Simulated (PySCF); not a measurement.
Results of a calculation; reference values are marked as such.
## SiGeBH6O5

The system: SiGeBH6O5, a small molecule (built as: Ge site whose three back bonds go to OSiH3, OH, OB(OH)2); neutral, doublet. The structure, one conformer, was relaxed in the gas phase by PBE0-D3(BJ)/def2-SVP. No frequency run checks that it is a minimum.

SMILES: OB(O)[O][Ge]([OH])[O][SiH3]

```csv
atom,x (Å),y (Å),z (Å)
Ge1,1.395,-0.188,0.446
O2,0.673,-0.479,2.027
Si3,-0.780,-1.123,2.535
O4,1.887,1.513,0.398
O5,0.020,-0.392,-0.717
B6,-0.088,0.311,-1.879
O7,-1.155,0.158,-2.710
O8,0.901,1.204,-2.230
H9,-1.922,-0.250,2.130
H10,-0.731,-1.218,4.021
H11,-0.992,-2.487,1.961
H12,1.850,1.786,-0.535
H13,-1.778,-0.488,-2.364
H14,0.714,1.637,-3.069
```

EPR values by unrestricted B3LYP, IGLO-III on B O Si, def2-TZVP-core on Ge, pcH-1 on H (-core: s and p functions uncontracted, three tight s functions added).

(1) Predict g and the largest hyperfine couplings. Where does the spin sit?

(2) How do the isotropic couplings move with BHandHLYP?

## Answers

(1) g = 1.9947, 1.9995, 2.0025. The spin sits on Ge1 (68 %, bonded to 3 O) by Mulliken populations.
```json
{"atom": "Ge1", "isotope": "73Ge", "isotropic (MHz)": "-500.3", "dipolar, principal values (MHz)": "-41.5, 20.3, 21.3"}
{"atom": "O2", "isotope": "17O", "isotropic (MHz)": "-81.0", "dipolar, principal values (MHz)": "-32.4, 16.2, 16.3"}
{"atom": "O4", "isotope": "17O", "isotropic (MHz)": "-39.8", "dipolar, principal values (MHz)": "-55.4, 27.5, 28.0"}
{"atom": "O5", "isotope": "17O", "isotropic (MHz)": "-53.4", "dipolar, principal values (MHz)": "-32.5, 16.0, 16.4"}
{"atom": "H12", "isotope": "1H", "isotropic (MHz)": "-9.7", "dipolar, principal values (MHz)": "-13.9, -3.0, 16.9"}
{"atom": "Si3", "isotope": "29Si", "isotropic (MHz)": "-2.9", "dipolar, principal values (MHz)": "-4.5, 2.1, 2.4"}
```

(2) Ge1 -500.3 to -527.7 MHz, O2 -81.0 to -82.4 MHz, O4 -39.8 to -46.1 MHz, O5 -53.4 to -59.6 MHz.

Hyperfine couplings lack scalar relativity, which matters from Cu on.

Time and hardware: of two timed runs behind this (inputs of 14 atoms), the shorter took 7.4 min of wall time and the longer 8 min, on one thread of Arm Neoverse V1. The hosts were shared with other jobs.
